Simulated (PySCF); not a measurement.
C4H6BBrO.
Bonds: Br1–B2, B2–C3, C3–C4, C4–C5 (double), C5–C6, C6–O7, B2–O7. Hydrogens: H8, H9 on C3; H10 on C4; H11 on C5; H12, H13 on C6.

The closed-shell ground state was solved at several levels (PySCF, density fitting, gas phase). Isolated species at its GFN2-xTB geometry, gas phase. The calculation is non-relativistic and has no spin–orbit coupling, an omission that weighs most on bromine.

```csv
level,basis functions,total energy (Eh),HOMO (eV),LUMO (eV),gap (eV),dipole (D)
PBE0/pcSseg-1,173,-2829.4369,-7.51,-0.05,7.46,3.00
PBE0/def2-SVPD,212,-2829.2617,-7.52,-0.19,7.33,3.00
```

Estimate the row for B3LYP/pcJ-1 (pcSseg-1 on Br), a basis of 263 functions; the other rows only guide the guess.

Total energy -2830.1142 Eh, HOMO -7.26 eV, LUMO -0.21 eV, gap 7.05 eV, dipole 2.94 D.

Over all these levels, which gives the widest orbital gap and which the narrowest?

PBE0/pcSseg-1 (global hybrid, 25 % exact exchange) has the widest, 7.46 eV, and B3LYP/pcJ-1 (pcSseg-1 on Br) (global hybrid, 20 % exact exchange) the narrowest, 7.05 eV. Functional and basis both differ between the two, so the spread mixes both effects.

How far do the dipole and the HOMO energy spread over the levels?

The dipole runs from 2.94 to 3.00 D (mean 2.98 D) and the HOMO from -7.52 to -7.26 eV.

Cost: 3 timed runs behind this (inputs of 13 atoms) took 46 s to 2 min of wall time each, on one thread of Arm Neoverse N1. Of these: PBE0/pcSseg-1 NMR shielding, 46 s; TDDFT PBE0/def2-SVPD, 74 s. The times give a sense of scale, and aren't a controlled comparison. The hosts were shared with other jobs.
